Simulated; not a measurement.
Values are calculated unless marked as measured or tabulated.
Problem. All-electron atom: Th XXXIII in [Kr] 4d10 4f12 (the NIST ground configuration). Level of theory: non-relativistic Kohn-Sham, BLYP, spin-polarised, spherical densities, point nucleus; open shells are filled with parallel spins first (spin-orbit coupling, left out, can overturn this in heavy ions); relativity is left out, which matters for an element this heavy (a radial shooting solver on a logarithmic mesh with Libxc functionals). Some entries of the table are withheld. Estimate them.

orbital  occ.  eigenvalue (hartree)  <r> (bohr)
1s down     1             -3563.172     0.01680
1s up       1             -3563.172     0.01680
2s up       1             -644.4788     0.07037
2s down     1             -644.4714     0.07037
2p up       3             -624.3120     0.05935
2p down     3             -624.3078     0.05935
3s up       1             -187.1116      0.1752
3s down     1             -186.9931      0.1752
3p up       3             -177.3169      0.1662
3p down     3             -177.2098      0.1662
3d up       5             -159.0482      0.1441
3d down     5             -158.9721      0.1440
4s up       1             -70.91404      0.3684
4s down     1             -70.79654      0.3686
4p up       3             -66.40970      0.3670
4p down     3             -66.29153      0.3672
4d up       5             -58.05893      0.3608
4d down     5             -57.93649      0.3611
4f up       7             -46.64556         (1)
4f down     5             -46.50465         (2)
5s up       0             -36.59455      0.6821
5s down     0             -36.54368      0.6829
5p up       0             -34.60458         (3)
5p down     0             -34.55535         (4)

Solution. 
(1) 4f up <r> (bohr): 0.3412
(2) 4f down <r> (bohr): 0.3417
(3) 5p up <r> (bohr): 0.6944
(4) 5p down <r> (bohr): 0.6952

Run time: the run behind this took 0.13 s (wall time) on one thread (processor not recorded).
